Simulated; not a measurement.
The numbers below are computed, except where a source is named.
All-electron atom: Sm10+ in [Kr] 4d10 4f2 5s1 5p3 (not the ground configuration). Code: a radial shooting solver on a logarithmic mesh with Libxc functionals. Model: scalar-relativistic Kohn-Sham, PBE, spin-polarised, spherical densities, finite nucleus; open shells are filled with parallel spins first (spin-orbit coupling, left out, can overturn this in heavy ions); Fermi nuclear charge, rms radius 5.0819 fm.

Radial electron density D(r) = 4 pi r^2 rho(r):

r (bohr)  D(r) (e/bohr)   spin D(r)
0.001063          4.003     0.00258
0.001395          6.240     0.00401
0.001816          9.482     0.00607
0.002384          14.35     0.00913
0.003129          21.24      0.0134
0.004107          30.54      0.0191
0.00539           42.29      0.0262
0.007019          55.35      0.0340
0.009213          68.65      0.0421
0.01209           78.74      0.0500
0.01587           82.39      0.0600
0.02083           78.93      0.0807
0.02735           73.31       0.128
0.03561           74.91       0.208
0.04674           89.19       0.293
0.06135           106.3       0.281
0.08053           106.1       0.109
0.1057            88.45  -0.0000921
0.1376            82.26       0.330
0.1807            94.32       0.869
0.2371            85.36       0.896
0.3113            49.81        1.40
0.4086            37.16        3.44
0.532             43.60        3.95
0.6983            32.27        2.53
0.9166            14.70        3.80
1.203             7.190        5.31
1.579             3.124        2.99
2.056            0.6436       0.640
2.699           0.04098      0.0410
3.543         0.0005893    0.000589

D(r) has 4 maxima, at r = 0.0157, 0.0703, 0.196, 0.536 bohr, and minima at 0.0303, 0.129, 0.389 bohr, inside which lie 1.95, 11.17, 29.07 electrons.

Timing: the run behind this took 0.24 s on one thread (processor not recorded).
